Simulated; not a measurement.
All-electron atom: Nd+ in [Xe] 4f4 6s1 (the NIST ground configuration). Method: scalar-relativistic Kohn-Sham, PBEsol, spin-unpolarised, spherical densities, point nucleus; computed with a radial shooting solver on a logarithmic mesh with Libxc functionals.

Unscreened Slater integrals over Kohn-Sham orbitals (hartree).

integral      value
F0(4f,4f)   0.86325
F2(4f,4f)   0.39087
F4(4f,4f)   0.24167
F6(4f,4f)   0.17289
F0(4f,6s)   0.28945
G3(4f,6s)  0.014480
F0(4f,5p)   0.60588
F2(4f,5p)   0.22559
G2(4f,5p)   0.13768
G4(4f,5p)   0.10191
F0(4f,5s)   0.67898
G3(4f,5s)   0.15046
F0(6s,6s)   0.22480
F0(6s,5p)   0.27839
G1(6s,5p)  0.022089
F0(6s,5s)   0.28295
G0(6s,5s)  0.011931
F0(5p,5p)   0.52272
F2(5p,5p)   0.28100
F0(5p,5s)   0.56085
G1(5p,5s)   0.37373
F0(5s,5s)   0.61109

Derived for the open shells (J is the average intra-shell exchange parameter used in DFT+U). 4f: F4/F2 = 0.618, F6/F2 = 0.442, J = (286 F2 + 195 F4 + 250 F6)/6435 = 0.03141 hartree.

Timing: the run behind this needed 0.23 s of wall time on one thread (processor not recorded).
